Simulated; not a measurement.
Reactions of H$_{8}$Si$_{2}$Sn (`[SiH3][SiH2][SnH3]`).

Isolated molecules relaxed with PBE0-D4/def2-TZVP; ΔE leaves out vibrations. CBS: MP2 limit from def2 TZ/QZ plus the TZ coupled-cluster correction, frozen cores. This one scheme is used for every species. DFT in def2-TZVPP. Elements past krypton have def2 core potentials. For Ge, Mg, Se, Sn outer-core shells are correlated without core-valence functions, which leaves a few kJ/mol of doubt a bond. Scalar relativity is left out up to krypton. One conformer a species, not always the lowest.

```csv
reaction,PBE0-D4 (kJ/mol),ωB97M-V (kJ/mol),PBE-D4 (kJ/mol),HF/CBS(def2) (kJ/mol)
`[SiH3][SiH2][SnH3]` + `FCS` → `FC[S][SnH3]` + `[SiH3][SiH3]`,-16,-24,-16,-33
`[SiH3][SiH2][SnH3]` + `C[SiH2]NC=S` → `S=C[SiH2][SnH3]` + `C[SiH2]N[SiH3]`,19,-6,26,-23
`[SiH3][SiH2][SnH3]` → `[SiH3][SnH3]` + `[SiH2]`,265,236,260,217
`[SiH3][SiH2][SnH3]` + `CC[Si]O` → `CC[Si]O[SiH3]` + `[SiH3][SnH3]`,-66,-86,-57,-116
`[SiH3][SiH2][SnH3]` + `BN` → `[SiH3][SiH3]` + `N[BH][SnH3]`,43,38,42,39
`[SiH3][SiH2][SnH3]` + `NC(F)[SeH]` → `NC([SiH3])[SeH]` + `F[SiH2][SnH3]`,-125,-146,-117,-156
`[SiH3][SiH2][SnH3]` + `[OH][Mg][OH]` → `[OH][Mg][O][SiH3]` + `[SiH3][SnH3]`,-95,-115,-86,-148
`[SiH3][SiH2][SnH3]` + `O[SiH2]S[SiH2]Cl` → `O[SiH2]S[SiH2][SiH3]` + `Cl[SiH2][SnH3]`,22,22,21,18
`[SiH3][SiH2][SnH3]` + `[OH][GeH2][F]` → `[OH][GeH]([F])[SiH3]` + `[SiH3][SnH3]`,-1,-7,-3,-7
`[SiH3][SiH2][SnH3]` + `OBO` → `OB[O][SnH3]` + `[SiH3][SiH3]`,20,5,19,-13
```

Question: Give the CCSD(T)/CBS values in the same order. (Estimate.)

Answer: The calculation gave: -23, -12, 246, -83, 39, -151, -114, 22, -4, 4 kJ/mol.

Largest T1 diagnostic: 0.016, for `C[SiH2]NC=S`.

Wall times of runs on species here (3 to 13 atoms): PBE-D4/def2-TZVPP single point (25 runs), 0.3 to 6.5 s each; PBE0-D4/def2-TZVP vibrational analysis (17 runs), 0.9 s to 2.3 min each. They ran on 2 to 4 threads of various AMD EPYC, Arm Neoverse and Intel Xeon processors (where recorded). Some hosts were shared, and the program was a development build.
